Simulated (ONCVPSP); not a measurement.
# What one change does to a pseudopotential (curium, ONCV)

ONCVPSP 4.0.1 input, shortened (lines: element, Z, core and valence counts, functional; n l f; lmax; l rc ep ncon nbas qcut; lloc lpopt rc5 dvloc0; l nproj debl; icmod fcfact rcfact), PBE, scalar-relativistic:

```
  Cm 96.00   13    5        4      upf
    1    0    2.00
    2    0    2.00
    2    1    6.00
    3    0    2.00
    3    1    6.00
    3    2   10.00
    4    0    2.00
    4    1    6.00
    4    2   10.00
    4    3   14.00
    5    0    2.00
    5    1    6.00
    5    2   10.00
    5    3    7.00
    6    0    2.00
    6    1    6.00
    6    2    1.00
    7    0    1.50
    3
    0    2.60    0.00    3    7    3.60
    1    2.45    0.00    3    7    5.80
    2    4.00    0.00    5   10    3.70
    3    1.15    0.00    5   10    8.40
    4    5    0.95    1.00
    0    2    0.50
    1    2    1.10
    2    2    2.00
    3    2    2.30
    3    1.75    1.30
```

All-electron outer shells of the reference configuration (PBE, scalar-relativistic, ld1.x):

| shell | level (eV) | outermost node (bohr) | outermost maximum (bohr) |
| --- | --- | --- | --- |
| 5d | -124.10 | 0.40 | 0.73 |
| 6s | -59.12 | 0.72 | 1.23 |
| 6p | -29.02 | 0.82 | 1.49 |
| 5f | -9.86 | 0.40 | 0.91 |
| 7s | -7.12 | 1.60 | 3.19 |
| 6d | -4.79 | 0.98 | 2.22 |

Change: s: qcut 2.4; p: qcut 3.9; d: qcut 2.5; f: qcut 5.7.

Cutoffs: the cutoffs (Ha) at which the residual kinetic energy of the hardest occupied pseudo-wave falls to 1 and 0.1 mHa per electron; they do not see the model core or the augmentation charge, which bear on the density cutoff. Errors are all-electron minus pseudo energies relative to the spin-unpolarised reference configuration.

Task: How do hardness, ghosts and transferability respond?

Result: The potential gets neither clearly harder nor softer (304 Ha and 335 Ha → 322 Ha and 348 Ha); both files keep a bound ghost (d, f, p, s); of the 4 tests that both files solve, the error grows in 3 and shrinks in 1 by more than 15 % and 0.3 meV (median size 4.4 → 20.1 meV); the range in which the d phases agree narrows (upper end 4.4 → 0.2).

```csv
quantity,base,changed
"cutoff, loose",304 Ha,322 Ha
"cutoff, tight",335 Ha,348 Ha
loose cutoff by channel,"s 4.1 Ha, p 8.5 Ha, d 4.8 Ha, f 304 Ha","s 8.6 Ha, p 5.7 Ha, d 9.0 Ha, f 322 Ha"
bound ghosts,"s, p, d, f","s, p, d, f"
GHOST(+) flags under 300 eV,none,none
"error for 5f7 6s2 6p6 6d1 7s2, meV [ΔE -2.90 eV]",+1.3,+0.5
"error for 5f7 6s2 6p6 6d1 7s1, meV [ΔE 4.24 eV]",-2.8,-4.1
"error for 5f7 6s2 6p6 6d1 7s0, meV [ΔE 17.07 eV]",-17,-36
"error for 5f7 6s2 6p6 6d0 7s2 7p1, meV [ΔE -1.55 eV]",+5.9,+49
s: phases at 2.64 bohr within 0.05 rad from the reference energy up to (Ha; the scan ends near 5),1.5,2.0
p: phases at 2.49 bohr within 0.05 rad from the reference energy up to (Ha; the scan ends near 5),4.6,3.9
d: phases at 4.06 bohr within 0.05 rad from the reference energy up to (Ha; the scan ends near 5),4.4,0.2
f: phases at 1.16 bohr within 0.05 rad from the reference energy up to (Ha; the scan ends near 5),to the end of the scan,to the end of the scan
"rms error of d²Exc/dni dnj with the model core, mHa",2.85,2.82
```

 A true bound ghost makes a file unfit for plane-wave use even where its test errors are small: the radial tests pick states by their node count and pass the ghost by.

Of two timed runs behind this, the shorter needed 7.8 s of wall time and the longer 8 s, on one thread (processor not recorded).
